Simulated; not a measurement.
Geometry optimisation, DFT PBE-D3(BJ), scalar-relativistic, plane waves, PAW.

input.yaml

```yaml
crystal:
  lattice:
    - [7.53, 0.0, 0.0]
    - [-3.765, 6.521171, 0.0]
    - [0.0, 0.0, 12.0]
  atoms:
    - { symbol: B, position: [0.0, 0.0, 0.0833333] }
    - { symbol: "N", position: [0.2222222, 0.1111111, 0.0833333] }
    - { symbol: B, position: [0.0, 0.3333333, 0.0833333] }
    - { symbol: "N", position: [0.2222222, 0.4444444, 0.0833333] }
    - { symbol: B, position: [0.0, 0.6666667, 0.0833333] }
    - { symbol: "N", position: [0.2222222, 0.7777778, 0.0833333] }
    - { symbol: B, position: [0.3333333, 0.0, 0.0833333] }
    - { symbol: "N", position: [0.5555556, 0.1111111, 0.0833333] }
    - { symbol: B, position: [0.3333333, 0.3333333, 0.0833333] }
    - { symbol: "N", position: [0.5555556, 0.4444444, 0.0833333] }
    - { symbol: B, position: [0.3333333, 0.6666667, 0.0833333] }
    - { symbol: "N", position: [0.5555556, 0.7777778, 0.0833333] }
    - { symbol: B, position: [0.6666667, 0.0, 0.0833333] }
    - { symbol: "N", position: [0.8888889, 0.1111111, 0.0833333] }
    - { symbol: B, position: [0.6666667, 0.3333333, 0.0833333] }
    - { symbol: "N", position: [0.8888889, 0.4444444, 0.0833333] }
    - { symbol: B, position: [0.6666667, 0.6666667, 0.0833333] }
    - { symbol: "N", position: [0.8888889, 0.7777778, 0.0833333] }
    - { symbol: Si, position: [0.7181354, 0.9757027, 0.315] }
    - { symbol: H, position: [0.5959968, 1.0668307, 0.27393] }
    - { symbol: H, position: [0.627066, 0.7626204, 0.27393] }
    - { symbol: H, position: [0.9312138, 1.0977537, 0.27393] }
    - { symbol: H, position: [0.7181354, 0.9757027, 0.4383333] }
basis:
  ecutwfc: 420.0
kpoints:
  mp_grid: { grid: [2, 2, 1] }
hamiltonian:
  xc: pbe
  dispersion: d3bj
  pseudopotentials: { kind: paw, paw: { folder: soft_1 } }
scf:
  occupations: { method: gaussian, width: 0.02 }
  lower_state_search: "off"
relax:
  f_tol: 0.03
  max_steps: 60
  adjacent_minimum: "off"
```

Launched with:

```bash
$ dft run input.yaml --threads 1 --pin off --max-ram 3072MiB --backend cpu --events-out ev --progress --plain --runs-dir out
```

Problem. Where does it end, and by what steps?

Solution. The run converged. The force dipped under the threshold on the way, but the program's further checks kept it going. Limits of this set-up: slab without dipole correction. After 17 steps the energy has fallen by 0.650 eV; H21 moved furthest, 1.12 Å.

| step | energy less start (eV) | largest force component (eV/Å) | accepted |
| --- | --- | --- | --- |
| 0 | 0.0000 | 0.943 | yes |
| 1 | -0.4216 | 0.328 | yes |
| 2 | -0.5562 | 0.240 | yes |
| 3 | -0.6157 | 0.131 | yes |
| 4 | -0.6247 | 0.129 | yes |
| 5 | -0.6271 | 0.098 | yes |
| 6 | -0.6293 | 0.010 | yes |
| 7 | -0.6293 | 0.010 | yes |
| 8 | -0.6325 | 0.081 | yes |
| 9 | -0.6347 | 0.092 | yes |
| 10 | -0.6371 | 0.058 | yes |
| 11 | -0.6420 | 0.097 | yes |
| 12 | -0.6447 | 0.124 | yes |
| 13 | -0.6466 | 0.123 | yes |
| 14 | -0.6484 | 0.083 | yes |
| 15 | -0.6494 | 0.026 | yes |
| 16 | -0.6494 | 0.026 | yes |
| 17 | -0.6497 | 0.028 | yes |

```xyz
23
Lattice="7.5300 0.0000 0.0000 -3.7650 6.5212 0.0000 0.0000 0.0000 12.0000" Properties=species:S:1:pos:R:3
B -0.176 -0.191 0.854
N 1.078 0.534 0.856
B -1.431 1.985 0.854
N -0.177 2.708 0.853
B -2.686 4.157 0.858
N -1.432 4.882 0.859
B 2.333 -0.190 0.858
N 3.588 0.534 0.856
B 1.078 1.983 0.858
N 2.333 2.708 0.862
B -0.177 4.157 0.858
N 1.079 4.882 0.858
B 4.842 -0.191 0.855
N 6.098 0.534 0.855
B 3.588 1.983 0.859
N 4.844 2.708 0.857
B 2.334 4.157 0.859
N 3.589 4.882 0.855
Si 2.370 7.049 4.291
H 1.050 7.557 3.819
H 2.575 5.655 3.802
H 3.461 7.928 3.782
H 2.390 7.051 5.784
```

Run time: 2.3 min on 1 thread of Arm Neoverse V1, on a shared host, peak memory 0.69 GiB.
